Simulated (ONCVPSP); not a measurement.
# Cutoff test, neodymium, ONCV

```json
{
  "Element": "neodymium",
  "Generator": "ONCVPSP 4.0.1",
  "Type": "optimised norm-conserving Vanderbilt (ONCV)",
  "Functional": "PBE",
  "Relativity": "scalar-relativistic",
  "Frozen core": "[Kr] 4d10",
  "Valence charge": "14",
  "Reference configuration": "4f4 5s2 5p6 6s1 6p1",
  "Partial waves": "5s+6s: rc 2.65 bohr, ncon 5, nbas 9, qcut 4.2 1/bohr, 3 projectors, debl 3.7 Ha; 5p+6p: rc 2.75 bohr, ncon 4, nbas 7, qcut 6.1 1/bohr, 2 projectors; d scattering state at 0.22 Ha: rc 2.60 bohr, ncon 4, nbas 9, qcut 3.9 1/bohr, 3 projectors, debl 2.5 Ha; 4f: rc 1.10 bohr, ncon 4, nbas 9, qcut 14.7 1/bohr, 1 projector",
  "Local potential": "polynomial inside 0.80 bohr (lpopt 5, dvloc0 2 Ha)",
  "Core correction": "Teter function, fcfact 5.75, rcfact 1.75"
}
```

In the d channel the program set the typed energies aside and used 0.050, 2.550, 5.050 Ha.

**Question.** For each optimised wave give the share of its norm inside rc, the residual kinetic energy above qcut (Ha) and the cutoffs (Ha) for errors of 10, 1, 0.1 and 0.01 mHa per electron.

**Answer.**

| wave | norm inside rc | residual KE | 10 mHa | 1 mHa | 0.1 mHa | 0.01 mHa |
| --- | --- | --- | --- | --- | --- | --- |
| 5s | 0.978 | 8.2e-05 | 2.9 | 6.7 | 9.3 | 29.5 |
| 6s | 0.099 | 6.9e-05 | 2.0 | 6.3 | 8.7 | 23.1 |
| s projector 3 | 0.118 | 7.1e-03 | 8.7 | 19.2 | 49.0 | 55.9 |
| 5p | 0.940 | 1.4e-08 | 4.2 | 5.6 | 10.6 | 13.3 |
| 6p | 0.037 | 7.9e-09 | 2.7 | 4.3 | 7.6 | 12.6 |
| d projector 1 | 0.088 | 3.1e-05 | 3.3 | 5.2 | 6.8 | 11.3 |
| d projector 2 | 0.157 | 2.9e-03 | 6.5 | 8.9 | 20.6 | 51.6 |
| d projector 3 | 0.132 | 1.1e-01 | 8.8 | 10.1 | 25.9 | 65.2 |
| 4f | 0.614 | 8.3e-05 | 81.7 | 93.8 | 105.2 | not reached |

The occupied waves need 94 Ha and 105 Ha for 1 and 0.1 mHa. Note: ghosts flagged at negative energy: s at -230.0 eV, p at -134.5 eV; GHOST(+) flagged for s at 212.6 eV, d at 342.9 eV. A true bound ghost makes a file unfit for plane-wave use. Tests left out (the all-electron energies of this program are off by 10 to 40 meV for near-neutral 4f atoms).

Run time: the ONCVPSP run behind this took 6 s of wall time on one thread (processor not recorded).
